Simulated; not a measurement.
Results at the PBE0-D4/def2-TZVP geometry: HOMO energy (B3LYP/def2-TZVPP) -8.06 eV; HOMO–LUMO gap (ωB97M-V/def2-TZVPP) 12.30 eV; LUMO energy (PBE/def2-TZVPP) -0.84 eV.

Each molecule was computed in one conformer, which needn't be the lowest.

Task: Which molecule gave them?
A. `C[Si](O)(F)[SiH3]`
B. `F[SiH2]OC[SiH3]`
C. `OC1COC1`
D. `FC([SiH3])O[SiH3]`

Result: D. The others give `OC1COC1`: -7.04, 11.87, -0.17; `C[Si](O)(F)[SiH3]`: -7.84, 11.98, -0.68; `F[SiH2]OC[SiH3]`: -8.29, 12.76, -0.47.

B3LYP here is the variant with VWN-RPA as its local correlation; programs differ in this.

Wall-clock time of a run on species here: PBE0-D4/def2-TZVP vibrational analysis, 2.9 min. It ran on 4 threads of Arm Neoverse V1. Shared host; development build.
